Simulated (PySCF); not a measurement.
## Cost of excited-state runs on `CO[C@@H]1C[C@H](C)[C@@H]1C`, C$_{7}$H$_{14}$O

Geometry:
```json
{"atom": "C1", "x (Å)": "2.997", "y (Å)": "0.160", "z (Å)": "0.389"}
{"atom": "O2", "x (Å)": "1.791", "y (Å)": "-0.549", "z (Å)": "0.502"}
{"atom": "C3", "x (Å)": "0.830", "y (Å)": "-0.156", "z (Å)": "-0.440"}
{"atom": "C4", "x (Å)": "0.101", "y (Å)": "1.184", "z (Å)": "-0.208"}
{"atom": "C5", "x (Å)": "-1.236", "y (Å)": "0.473", "z (Å)": "-0.483"}
{"atom": "C6", "x (Å)": "-2.400", "y (Å)": "0.803", "z (Å)": "0.433"}
{"atom": "C7", "x (Å)": "-0.523", "y (Å)": "-0.895", "z (Å)": "-0.334"}
{"atom": "C8", "x (Å)": "-0.720", "y (Å)": "-1.616", "z (Å)": "0.988"}
{"atom": "H9", "x (Å)": "3.442", "y (Å)": "0.029", "z (Å)": "-0.606"}
{"atom": "H10", "x (Å)": "2.855", "y (Å)": "1.232", "z (Å)": "0.569"}
{"atom": "H11", "x (Å)": "3.668", "y (Å)": "-0.247", "z (Å)": "1.143"}
{"atom": "H12", "x (Å)": "1.255", "y (Å)": "-0.215", "z (Å)": "-1.454"}
{"atom": "H13", "x (Å)": "0.365", "y (Å)": "2.009", "z (Å)": "-0.867"}
{"atom": "H14", "x (Å)": "0.188", "y (Å)": "1.503", "z (Å)": "0.829"}
{"atom": "H15", "x (Å)": "-1.545", "y (Å)": "0.623", "z (Å)": "-1.520"}
{"atom": "H16", "x (Å)": "-2.120", "y (Å)": "0.699", "z (Å)": "1.477"}
{"atom": "H17", "x (Å)": "-3.241", "y (Å)": "0.142", "z (Å)": "0.231"}
{"atom": "H18", "x (Å)": "-2.722", "y (Å)": "1.829", "z (Å)": "0.264"}
{"atom": "H19", "x (Å)": "-0.714", "y (Å)": "-1.591", "z (Å)": "-1.154"}
{"atom": "H20", "x (Å)": "-0.478", "y (Å)": "-0.966", "z (Å)": "1.822"}
{"atom": "H21", "x (Å)": "-0.057", "y (Å)": "-2.476", "z (Å)": "1.033"}
{"atom": "H22", "x (Å)": "-1.748", "y (Å)": "-1.958", "z (Å)": "1.084"}
```

PySCF with density fitting, on 1 thread of an Arm Neoverse V1, shared host. Command: `OMP_NUM_THREADS=1 python excited_run.py task.json out`

(1) How long does each of these runs take, and how much memory?
- magnetisability and related constants, HF/pcSseg-1; isotopologues; writes grids
- magnetisability and related constants, X3LYP/ANO-RCC-VDZP; guess vsap

Results:

(1) 
```csv
run,level,basis functions,wall time,peak memory (GiB)
magnetisability and related constants,HF/pcSseg-1,206,31 s,0.99
magnetisability and related constants,X3LYP/ANO-RCC-VDZP,182,90 s,0.88
```
Times from a shared host are rough.
